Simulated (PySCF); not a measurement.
# One molecule, a ladder of functionals, a line

Molecule: `C[SiH2]CB(F)F`, C2H7BF2Si.

Structure with atom numbers: `[CH3:1][SiH2:2][CH2:3][B:4]([F:5])[F:6]`. Each H is labelled by its parent atom.

GIAO shieldings (ppm, equivalent atoms averaged) in PySCF on the PBE0-D3(BJ)/def2-SVP geometry, basis pcSseg-1, gas phase, non-relativistic:

| functional | exact exchange (%) | σ(Si2) | σ(B4) | σ(F5/F6) |
| --- | --- | --- | --- | --- |
| BLYP | 0 | 363.3 | 63.8 | 224.3 |
| BP86 | 0 | 373.2 | 66.9 | 224.5 |
| PBE | 0 | 374.3 | 66.3 | 221.7 |
| B3LYP | 20 | 376.7 | 67.6 | 239.5 |
| PBE0 | 25 | 390.2 | 70.9 | 241.4 |
| BHandHLYP | 50 | 395.7 | 73.3 | 259.7 |
| HF | 100 | 428.0 | 84.2 | 289.2 |

Q: Fit each shielding as a line in the percentage of exact exchange.

A: σ(Si2) = 370.0 + 0.57 x (rms 4.5 ppm); σ(B4) = 65.3 + 0.18 x (rms 1.2 ppm); σ(F5/F6) = 224.4 + 0.66 x (rms 1.6 ppm). The functionals also differ in their semilocal parts, which the line can't hold; Hartree–Fock has no correlation at all.

Q: What does the line predict for mPW1PW91 (25 %), and what does the run give?

A: σ(Si2): 384.2 predicted, 388.3 computed; σ(B4): 69.8 predicted, 70.9 computed; σ(F5/F6): 240.9 predicted, 242.7 computed ppm.

Time and hardware: 8 timed runs behind this (inputs of 13 atoms) took 6.2 to 18 s of wall time each (median 12 s), on one thread of Arm Neoverse V1. Of these: HF/pcSseg-1 NMR shielding, 6.2 s; mPW1PW91/pcSseg-1 NMR shielding, 12 s; BLYP/pcSseg-1 NMR shielding, 18 s; BP86/pcSseg-1 NMR shielding, 18 s. Each time covers all that its run computed. The hosts were shared with other jobs.
